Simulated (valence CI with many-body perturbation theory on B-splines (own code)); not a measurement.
**Energy levels of Bk XCI**

Method: relativistic CI+MBPT: five valence electrons over a frozen Dirac-Fock core [He], a basis of 11 s, 11 p, 10 d, 8 f, 5 g, 2 h functions for each j, with the one-electron correlation potential Σ1, the two-electron term Σ2, the three-electron term Σ3, Breit, model QED; selected CI, second order for the rest, scaled by the run's own slope (own B-spline code, finite nucleus).

No measured spectrum was set against this ion. As an estimate, large intervals hold to a few tenths of a per cent, small ones and those within an open d or f shell to about a per cent. Among the levels kept, up to 7600 cm⁻¹ of a level comes from second order outside the variational space, and about a tenth of that is noise between levels of different J, which matters for small intervals.

Levels 46 to 90 of 159, with energies above the lowest level, (2s^2 2p1/2^2 2p3/2) J=3/2. "Leading %" is the weight of the configuration and term that name the level; weights of strongly mixed levels are sums over their largest components and can fall short. In the jj column 3d3/2^4 stands for four electrons in 3d with j = 3/2. Lifetimes count E1, E2, E3, M1 and M2 decay at the calculated energies, and are blank where another channel may lead or the interval is too uncertain; long ones can be off by a factor of two.

| No. | Configuration | Term | J | E (× 10³ cm⁻¹) | Leading % | g | Lifetime | Leading jj |
| --- | --- | --- | --- | --- | --- | --- | --- | --- |
| 46 | 2s2.2p2.3d | 4F | 5/2 | 176590 | 50 | 0.928 | 1.73 fs | 2s^2 2p1/2 2p3/2 3d3/2 (100 %) |
| 47 | 2s2.2p2.3d | 4F | 3/2 | 176610 | 43 | 0.910 | 556 as | 2s^2 2p1/2 2p3/2 3d3/2 (100 %) |
| 48 | 2s2.2p2.3d | 4D | 1/2 | 176700 | 77 | 0.289 | 918 as | 2s^2 2p1/2 2p3/2 3d3/2 (100 %) |
| 49 | 2s2.2p2.3d | 2G | 7/2 | 176720 | 58 | 0.964 | 4.58 fs | 2s^2 2p1/2 2p3/2 3d3/2 (100 %) |
| 50 | 2s2.2p2.3d | 2D | 5/2 | 176870 | 38 | 1.091 | 156 as | 2s^2 2p1/2 2p3/2 3d3/2 (100 %) |
| 51 | 2s2.2p2.3d | 2D | 3/2 | 176920 | 48 | 1.069 | 154 as | 2s^2 2p1/2 2p3/2 3d3/2 (100 %) |
| 52 | 2s2.2p2.3d | 2P | 1/2 | 177050 | 40 | 1.470 | 151 as | 2s^2 2p1/2 2p3/2 3d3/2 (100 %) |
| 53 | 2s2.2p2.3d | 4D | 7/2 | 179230 | 31 | 1.318 | 48.7 fs | 2s^2 2p1/2 2p3/2 3d5/2 (63 %) |
| 54 | 2s2.2p2.3d | 2P | 3/2 | 179450 | 28 | 1.386 | 460 as | 2s^2 2p1/2 2p3/2 3d5/2 (58 %) |
| 55 | 2s2.2p2.3d | 2G | 9/2 | 179450 | 66 | 1.141 | 673 fs | 2s^2 2p1/2 2p3/2 3d5/2 (100 %) |
| 56 | 2s.2p3.3p | 4D | 7/2 | 179480 | 30 | 1.338 | 3.64 fs | 2s 2p1/2^2 2p3/2 3p3/2 (62 %) |
| 57 | 2s2.2p2.3d | 2F | 5/2 | 179520 | 44 | 1.095 | 251 as | 2s^2 2p1/2 2p3/2 3d5/2 (100 %) |
| 58 | 2s.2p3.3p | 2P | 3/2 | 179580 | 15 | 1.361 | 497 as | 2s 2p1/2^2 2p3/2 3p3/2 (57 %) |
| 59 | 2s2.2p2.3d | 2D | 5/2 | 179610 | 37 | 1.297 | 205 as | 2s^2 2p1/2 2p3/2 3d5/2 (70 %) |
| 60 | 2s2.2p2.3d | 2F | 7/2 | 179730 | 71 | 1.115 | 140 as | 2s^2 2p1/2 2p3/2 3d5/2 (98 %) |
| 61 | 2s.2p3.3p | 4P | 5/2 | 179790 | 17 | 1.330 | 383 as | 2s 2p1/2^2 2p3/2 3p3/2 (70 %) |
| 62 | 2s.2p3.3p | 2P | 1/2 | 179800 | 42 | 1.297 | 767 as | 2s 2p1/2^2 2p3/2 3p3/2 (98 %) |
| 63 | 2s2.2p2.3d | 2D | 3/2 | 179860 | 57 | 0.944 | 205 as | 2s^2 2p1/2 2p3/2 3d5/2 (98 %) |
| 64 | 2s2.2p2.3d | 2P | 1/2 | 179890 | 53 | 1.291 | 202 as | 2s^2 2p1/2 2p3/2 3d5/2 (97 %) |
| 65 | 2s.2p3.3d | 4D° | 5/2 | 180550 | 30 | 1.195 | 1.80 fs | 2s 2p1/2^2 2p3/2 3d3/2 (100 %) |
| 66 | 2s.2p3.3p | 2D | 5/2 | 180550 | 34 | 1.243 | 1.19 fs | 2s 2p1/2^2 2p3/2 3p3/2 (99 %) |
| 67 | 2s.2p3.3d | 4D° | 3/2 | 180620 | 30 | 1.288 | 916 as | 2s 2p1/2^2 2p3/2 3d3/2 (100 %) |
| 68 | 2s.2p3.3d | 2F° | 7/2 | 180630 | 28 | 1.164 | 4.11 fs | 2s 2p1/2^2 2p3/2 3d3/2 (100 %) |
| 69 | 2s.2p3.3d | 4P° | 1/2 | 180710 | 47 | 2.091 | 1.89 fs | 2s 2p1/2^2 2p3/2 3d3/2 (100 %) |
| 70 | 2s2.2p2.4p | 2P° | 3/2 | 180750 | 36 | 1.319 | 6.12 fs | 2s^2 2p1/2^2 4p3/2 (100 %) |
| 71 | 2s.2p3.3p | 2P | 3/2 | 180760 | 38 | 1.208 | 1.29 fs | 2s 2p1/2^2 2p3/2 3p3/2 (98 %) |
| 72 | 2s.2p3.3p | 4P | 1/2 | 180830 | 36 | 1.703 | 3.12 fs | 2s 2p1/2^2 2p3/2 3p3/2 (98 %) |
| 73 | 2s2.2p2.4d | 2D | 3/2 | 181150 | 43 | 0.787 | 1.59 fs | 2s^2 2p1/2^2 4d3/2 (99 %) |
| 74 | 2s.2p3.3d | 2F° | 5/2 | 181610 | 36 | 0.901 | 2.58 fs | 2s 2p1/2^2 2p3/2 3d3/2 (95 %) |
| 75 | 2s.2p3.3d | 2D° | 3/2 | 181620 | 40 | 0.881 | 1.06 fs | 2s 2p1/2^2 2p3/2 3d3/2 (99 %) |
| 76 | 2s.2p3.3d | 4D° | 1/2 | 181770 | 44 | 0.594 | 910 as | 2s 2p1/2^2 2p3/2 3d3/2 (100 %) |
| 77 | 2s2.2p2.4d | 2D | 5/2 | 182370 | 38 | 1.186 | 471 as | 2s^2 2p1/2^2 4d5/2 (100 %) |
| 78 | 2s2.2p2.4f | 2F° | 5/2 | 182590 | 40 | 0.847 | 856 as | 2s^2 2p1/2^2 4f5/2 (95 %) |
| 79 | 2s2.2p2.4f | 2F° | 7/2 | 183060 | 37 | 1.131 | 1.07 fs | 2s^2 2p1/2^2 4f7/2 (98 %) |
| 80 | 2s.2p3.3d | 4F° | 9/2 | 183220 | 52 | 1.293 | 752 fs | 2s 2p1/2^2 2p3/2 3d5/2 (100 %) |
| 81 | 2s.2p3.3d | 4D° | 5/2 | 183500 | 29 | 1.293 | 246 as | 2s 2p1/2^2 2p3/2 3d5/2 (100 %) |
| 82 | 2s.2p3.3d | 4D° | 7/2 | 183540 | 41 | 1.269 | 164 as | 2s 2p1/2^2 2p3/2 3d5/2 (99 %) |
| 83 | 2s.2p3.3d | 2D° | 3/2 | 183650 | 32 | 1.168 | 250 as | 2s 2p1/2^2 2p3/2 3d5/2 (99 %) |
| 84 | 2s.2p3.3d | 2P° | 1/2 | 183860 | 51 | 0.800 | 202 as | 2s 2p1/2^2 2p3/2 3d5/2 (100 %) |
| 85 | 2s.2p3.3d | 2F° | 7/2 | 184450 | 36 | 1.158 | 598 as | 2s 2p1/2^2 2p3/2 3d5/2 (98 %) |
| 86 | 2s.2p3.3d | 2D° | 5/2 | 184590 | 41 | 1.134 | 149 as | 2s 2p1/2^2 2p3/2 3d5/2 (100 %) |
| 87 | 2s.2p3.3d | 2P° | 3/2 | 184630 | 34 | 1.246 | 216 as | 2s 2p1/2^2 2p3/2 3d5/2 (100 %) |
| 88 | 2s2.2p2.5s | 4P | 1/2 | 199590 | 45 | 1.990 | 2.49 fs | 2s^2 2p1/2^2 5s (100 %) |
| 89 | 2s2.2p2.5p | 2P° | 1/2 | 199850 | 48 | 0.652 | 3.35 fs | 2s^2 2p1/2^2 5p1/2 (100 %) |
| 90 | 2s2.2p2.5p | 2P° | 3/2 | 202420 | 36 | 1.324 | 7.64 fs | 2s^2 2p1/2^2 5p3/2 (100 %) |

The run behind this needed 4.1 min of wall time on one thread of Arm Neoverse N1. The host was shared, so the time is rough.
